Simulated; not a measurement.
Basis-set series for C10H8O, SMILES `Oc1ccc2ccccc2c1`. The species carries charge 0 and has multiplicity 1. All single points use the PBE0-D4/def2-TZVP geometry. It is one conformer, not always the lowest.

```xyz
19

O     2.9388   -0.2033    2.0736
C     1.9635   -0.1678    1.1315
C     2.2570   -0.3854   -0.2308
C     1.2604   -0.3454   -1.1638
C    -0.0751   -0.0877   -0.7914
C    -1.1237   -0.0407   -1.7343
C    -2.4085    0.2117   -1.3410
C    -2.6977    0.4285    0.0203
C    -1.7033    0.3893    0.9577
C    -0.3650    0.1310    0.5838
C     0.6777    0.0852    1.5292
H     3.7817   -0.3893    1.6517
H     3.2817   -0.5850   -0.5317
H     1.4907   -0.5134   -2.2105
H    -0.8913   -0.2089   -2.7809
H    -3.2070    0.2459   -2.0728
H    -3.7190    0.6280    0.3245
H    -1.9292    0.5568    2.0054
H     0.4683    0.2504    2.5797
```

```json
{"functional": "PBE0-D4", "basis": "def2-SVP", "functions": "194", "energy (Eh)": "-460.27010", "HOMO (eV)": "-6.00", "LUMO (eV)": "-1.04"}
{"functional": "PBE0-D4", "basis": "def2-QZVPP", "functions": "867", "energy (Eh)": "-460.78929", "HOMO (eV)": "-6.08", "LUMO (eV)": "-1.16"}
{"functional": "ωB97M-V", "basis": "def2-SVP", "functions": "194", "energy (Eh)": "-460.60143", "HOMO (eV)": "-7.92", "LUMO (eV)": "0.91"}
{"functional": "ωB97M-V", "basis": "def2-QZVPP", "functions": "867", "energy (Eh)": "-461.13729", "HOMO (eV)": "-8.00", "LUMO (eV)": "0.73"}
```

(1) Give the rows for def2-TZVPP. (An estimate is asked.)

## Answers

(1) The program gave:
```tsv
functional	basis	functions	energy (Eh)	HOMO (eV)	LUMO (eV)
PBE0-D4	def2-TZVPP	453	-460.76569	-6.05	-1.13
ωB97M-V	def2-TZVPP	453	-461.11541	-7.98	0.77
```

Positive LUMOs are unbound and depend on the basis.

Wall times of runs on this molecule (19 atoms): PBE0-D4/def2-SVP single point, 5 s on 4 threads; PBE0-D4/def2-TZVPP single point, 6 s on one NVIDIA H100 GPU, with 4 threads; wB97M-V/def2-QZVPP single point, 11 s on one NVIDIA H100 GPU, with 4 threads; PBE0-D4/def2-TZVP relaxation, 28 s on one NVIDIA H100 GPU, with 4 threads. The processor was AMD EPYC 7R13. The hosts and some GPUs were shared, so the times are rough. The program was a development build.
